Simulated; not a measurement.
BaCl2, singlet, geometry from GFN2-xTB (such geometries of metal compounds can be far from the true shape) (core potentials on Ba).

The input:
Input:
```yaml
crystal:
  periodic: [false, false, false]
  atoms:
    - {symbol: Ba, position_ang: [0.29970232, 0.35674088, 0.39460706]}
    - {symbol: Cl, position_ang: [0.97266002, -0.25073526, -2.06809506]}
    - {symbol: Cl, position_ang: [-1.95991471, -0.92441117, 0.76821298]}
basis:
  gaussian:
    orbitals: def2-SVP
hamiltonian:
  xc: {name: wB97X-V}
accuracy: high
```

### Question
Estimate the total energy that WB97X-V/def2-SVP run with an electronic-structure code returns for this input.

### Answer
-945.6016 Eh

### Question
Predict the number of basis functions from WB97X-V/def2-SVP.

### Answer
66

### Question
Roughly what does it cost on one core?

### Answer
about 28 core-seconds (a rough figure).
